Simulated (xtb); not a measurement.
xtb input:

```bash
xtb mol.xyz --gfn 1 --opt tight --chrg 0 --uhf 0
```
mol.xyz:
```
20

C      1.31463634    -1.59516466     0.05759038
N      1.15505063    -0.17423784    -0.20703866
C      2.39988695     0.57192709    -0.25000732
C      0.03237531     0.52445746     0.20840533
O      0.10239062     1.65865685     0.65910576
N     -1.17473361    -0.14461279     0.08033597
C     -2.33391866     0.49671331     0.67465636
C     -1.47310665    -0.97194415    -1.07769059
H      1.66319896    -2.12785780    -0.83175322
H      2.05110057    -1.74935198     0.85470391
H      0.37515524    -2.03083296     0.38229896
H      2.20602653     1.58876516    -0.57777349
H      2.88533960     0.61667382     0.73207523
H      3.07885841     0.08555013    -0.95283805
H     -3.08980703    -0.26291016     0.88235993
H     -2.04710689     0.98562234     1.60076605
H     -2.76995660     1.25245041     0.01066462
H     -1.91355276    -1.92769943    -0.77981648
H     -0.57237715    -1.16402465    -1.65184971
H     -2.18746270    -0.45961955    -1.73248997
```

Task: What final total energy does it print?

Result: -28.13306 Eh (GFN1-xTB).
